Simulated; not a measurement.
Exchange energies: the exact (Fock) value of the Kohn-Sham orbitals and density-functional approximations, as 100 (|E| - |E exact|)/|E exact|, negative where the magnitude is too small. Species: Os3+ [Xe] 4f14 5d5; Hs2+ [Rn] 5f14 6d5 7s1; Xe [Xe]; Tc+ [Kr] 4d5 5s1. All-electron calculation, non-relativistic Kohn-Sham, LDA (Slater exchange, Perdew-Wang correlation), spin-polarised, spherical densities, point nucleus. Program: a radial shooting solver on a logarithmic mesh with Libxc functionals. Every spin shell is full or empty, so the densities are truly spherical. Functionals are evaluated on that one density, not self-consistently.

functional           Os3+      Hs2+        Xe       Tc+
exact (hartree)  -316.106  -560.888  -178.945  -124.130
LDA                 -3.83     -3.32     -4.71     -5.14
PBEsol              -1.77     -1.60     -2.22     -2.37
PW91                +0.11     +0.02     -0.02     +0.02
AM05                -3.62     -3.17     -4.41     -4.76
B86b                +0.07     -0.04     -0.02     +0.04
G96                 +0.53     +0.47     +0.35     +0.36
EV93                -0.42     -0.59     -0.38     -0.17
SCAN                +0.11     -0.04     +0.15     +0.23
MS2                 -0.60     -0.69     -0.62     -0.51
TASK                -1.80     -1.61     -2.20     -2.29

Time and hardware: 4 timed runs behind this needed 0.3 to 0.53 s of wall time each, on one thread (processor not recorded).
